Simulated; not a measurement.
Results of a calculation; reference values are marked as such.
Bk3+, configuration [Rn] 5f8 (the NIST ground configuration).

Code: a radial shooting solver on a logarithmic mesh with Libxc functionals. Model: Dirac Kohn-Sham, BLYP, spin-unpolarised, spherical densities, point nucleus; open shells are shared between the two j in proportion to 2j + 1; speed of light set to 1370.36 atomic units (10 times the physical value, a model run).

Energy parts (eV):
| part | energy |
|---|---|
| total | -792592.32 |
| kinetic | 793743.19 |
| electron-nucleus | -1879102.14 |
| Hartree | 305704.23 |
| exchange-correlation | -12937.60 |

Orbitals (lengths in bohr, moments of r in powers of bohr):
orbital     occ.  eigenvalue (eV)       <r^4>   <1/r>      <r>
1s1/2          2        -112313.5   2.635e-07   96.68  0.01556
2s1/2          2        -19725.25  0.00004081   22.99  0.06497
2p1/2          2        -19120.33  0.00002519   23.04  0.05473
2p3/2          4        -19085.92  0.00002533   22.98  0.05483
3s1/2          2        -5075.987    0.001292   9.091   0.1612
3p1/2          2        -4776.641    0.001114   9.059   0.1526
3p3/2          4        -4768.774    0.001119   9.043   0.1528
3d3/2          4        -4209.944   0.0007055   9.001   0.1321
3d5/2          6        -4207.737   0.0007064   8.996   0.1321
4s1/2          2        -1333.927     0.02403   4.159   0.3407
4p1/2          2        -1193.102     0.02442   4.086   0.3392
4p3/2          4        -1191.020     0.02451   4.080   0.3395
4d3/2          4        -927.9924     0.02474   3.938   0.3337
4d5/2          6        -927.4553     0.02477   3.936   0.3338
4f5/2          6        -561.0288     0.02338   3.719   0.3166
4f7/2          8        -560.8660     0.02340   3.719   0.3167
5s1/2          2        -311.4496      0.3994   1.965   0.6925
5p1/2          2        -254.9769      0.4748   1.877   0.7184
5p3/2          4        -254.4560      0.4766   1.875   0.7190
5d3/2          4        -154.8077      0.7425   1.677   0.7885
5d5/2          6        -154.6943      0.7435   1.677   0.7887
6s1/2          2         -63.2059       10.04  0.8360    1.542
6p1/2          2         -47.2308       16.03  0.7446    1.718
6p3/2          4         -47.1484       16.10  0.7436    1.720
5f5/2    3.42857         -38.9049       3.643   1.221    1.075
5f7/2    4.57143         -38.8861       3.647   1.221    1.075

The highest occupied level is 5f7/2 at -38.886 eV. The density falls to 0.001 e/bohr^3 at r = 3.48 bohr.

Run time: the run behind this took 0.18 s on one thread (processor not recorded).
